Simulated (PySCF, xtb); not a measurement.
C3H8N, SMILES [CH2]C(C)N, multiplicity 2. The values are those of a single conformer.

Harmonic wavenumbers (cm⁻¹) from xtb with GFN2-xTB at its own minimum, in rising order: 158, 206, 284, 324, 362, 450, 559, 871, 912, 929, 961, 1004, 1102, 1160, 1200, 1294, 1327, 1398, 1410, 1487, 1493, 1548, 2923, 3030, 3048, 3051, 3114, 3155, 3376, 3413.

### Question
What does PBE-D3(BJ)/def2-SVP in PySCF give at its own minimum? (Estimate from the structure and the level; the computed values follow.)

### Answer
202, 253, 297, 330, 381, 443, 556, 817, 861, 882, 931, 1001, 1084, 1129, 1201, 1297, 1319, 1354, 1386, 1409, 1419, 1577, 2963, 2968, 3052, 3057, 3080, 3172, 3368, 3454. Paired by order, the mean absolute difference is 28 cm⁻¹ and the zero-point energies are 65.1 and 64.7 kcal/mol.
